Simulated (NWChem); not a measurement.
```json
[
 {"": "A", "SMILES": "[BeH][Cl]", "formula": "BeHCl", "geometry optimised at": "PBE-D3(BJ)/def2-SVP"},
 {"": "B", "SMILES": "COC=C(F)F", "formula": "C3H4F2O", "geometry optimised at": "PBE-D3(BJ)/def2-SVP"},
 {"": "C", "SMILES": "[Cl][GeH]([Br])[Cl]", "formula": "GeHBrCl2", "geometry optimised at": "PBE-D3(BJ)/def2-SVP"},
 {"": "D", "SMILES": "O(B(N)F)C=C", "formula": "C2H5BFNO", "geometry optimised at": "PBE0/def2-SVP"}
]
```

Problem. Rank by dipole moment, lowest first, as NWChem gives it at revPBE/def2-SVP. Flexible species stand in one conformer each, which need not be the lowest.

Solution. A (0.29 D), C (1.33 D), B (2.21 D), D (3.03 D)
